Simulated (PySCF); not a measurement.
Screening by computed properties: pick the candidate that meets the target.

Each SMILES stands for a single optimised conformer of the isolated species (atoms past krypton carry core potentials, spin–orbit coupling is left out); the electronic structure was computed with PySCF and density fitting.

Dipoles, sizes and rotational constants follow the conformer. The torsions of the flexible species, by atom-mapped SMILES:
- `[N:1]#[C:2][Ge@@H:3]([GeH3:4])[CH2:5][SiH3:6]`: C2–Ge3–C5–Si6 -62°
- `[CH2:1]=[CH:2][C:3](=[CH2:4])[CH2:5][O:6][CH3:7]`: C1–C2–C3–C4 180°, C2–C3–C5–O6 180°, C3–C5–O6–C7 180°
- `[CH3:1][S:2][BH2-:3][NH3+:4]`: C1–S2–B3–N4 81°

The conformers of `O=C1CCCCC1` aren't listed.

**Question.** Wanted: smallest rotational constant between 0.6 GHz and 1.1 GHz (PBE0-D3(BJ)/def2-SVP) and static isotropic polarisability below 114 au (wB97X-D/def2-SVPD), at PBE0-D3(BJ)/def2-SVP geometries. Which candidate meets both?
A. `ClB(Cl)(Cl)<-[AsH3]`
B. `CS[BH2-][NH3+]`
C. `[Cl][Zr]([Cl])([Br])[Br]`
D. `C=C(C=C)COC`
E. `N#[C][Ge@@H]([GeH3])[CH2][SiH3]`

**Answer.** A. Computed values:
```csv
species,smallest rotational constant,static isotropic polarisability
[Cl][Zr]([Cl])([Br])[Br],0.490 GHz,111.4 au
N#[C][Ge@@H]([GeH3])[CH2][SiH3],0.667 GHz,117.2 au
ClB(Cl)(Cl)<-[AsH3],1.063 GHz,88.7 au
C=C(C=C)COC,1.203 GHz,82.9 au
CS[BH2-][NH3+],2.947 GHz,64.5 au
```

**Question.** Wanted: HOMO energy below -10.14 eV (wB97X-D/def2-SVPD) and HOMO–LUMO gap below 10 eV (wB97X-D/def2-SVPD), at PBE0-D3(BJ)/def2-SVP geometries. Which candidate meets both?
A. `[H][Sn]([H])([CH3])[O]CC`
B. `C=CC(=C)COC`
C. `CS[BH2-][NH3+]`
D. `N#[C][Ge@@H]([GeH3])[CH2][SiH3]`
E. `ClB(Cl)(Cl)<-[AsH3]`
F. `C#Cc1cc(F)cc[o+]1`
G. `O=C1CCCCC1`

**Answer.** F. Computed values:
| species | HOMO energy | HOMO–LUMO gap |
| --- | --- | --- |
| C#Cc1cc(F)cc[o+]1 | -14.50 eV | 8.30 eV |
| N#[C][Ge@@H]([GeH3])[CH2][SiH3] | -10.20 eV | 11.25 eV |
| ClB(Cl)(Cl)<-[AsH3] | -10.09 eV | 11.12 eV |
| [H][Sn]([H])([CH3])[O]CC | -9.16 eV | 10.68 eV |
| O=C1CCCCC1 | -8.94 eV | 10.23 eV |
| C=CC(=C)COC | -8.50 eV | 9.41 eV |
| CS[BH2-][NH3+] | -7.69 eV | 8.99 eV |

**Question.** Wanted: electronic spatial extent ⟨r²⟩ about the centre of nuclear charge above 1500 bohr² (wB97X-D/def2-SVPD) and lowest singlet excitation above 6.4 eV (TDDFT wB97X-D/def2-SVPD), at PBE0-D3(BJ)/def2-SVP geometries. Which candidate meets both?
A. `CS[BH2-][NH3+]`
B. `C=CC(=C)COC`
C. `ClB(Cl)(Cl)<-[AsH3]`
D. `N#[C][Ge@@H]([GeH3])[CH2][SiH3]`

**Answer.** D. Computed values:
```
                        species  electronic spatial extent ⟨r²⟩ about the centre of nuclear charge  lowest singlet excitation
                 CS[BH2-][NH3+]                                                          482 bohr²                    5.30 eV
                    C=CC(=C)COC                                                          996 bohr²                    5.84 eV
            ClB(Cl)(Cl)<-[AsH3]                                                         1264 bohr²                    7.11 eV
N#[C][Ge@@H]([GeH3])[CH2][SiH3]                                                         1776 bohr²                    6.86 eV
```

**Question.** Wanted: dipole moment above 0.7 D (wB97X-D/def2-SVPD) and vertical ionisation energy above 9 eV (ΔSCF wB97X-D/def2-SVPD), at PBE0-D3(BJ)/def2-SVP geometries. Which candidate meets both?
A. `N#[C][Ge@@H]([GeH3])[CH2][SiH3]`
B. `[Cl][Zr]([Cl])([Br])[Br]`
C. `C=CC(=C)COC`
D. `[NH3+][BH2-]SC`

**Answer.** A. Computed values:
```csv
species,dipole moment,vertical ionisation energy
[Cl][Zr]([Cl])([Br])[Br],0.21 D,11.16 eV
C=CC(=C)COC,1.19 D,8.67 eV
N#[C][Ge@@H]([GeH3])[CH2][SiH3],4.38 D,10.32 eV
[NH3+][BH2-]SC,5.84 D,8.09 eV
```

Wall time of the runs with 5 to 17 atoms in the input: PBE0-D3(BJ)/def2-SVP geometry optimisation (5 runs), 18 s to 3.6 min each; TDDFT wB97X-D/def2-SVPD (8 runs), 24 s to 3.9 min each. They ran on one thread of AMD EPYC (where recorded). Each time covers all that its run computed. Some hosts were shared, so the times are rough.
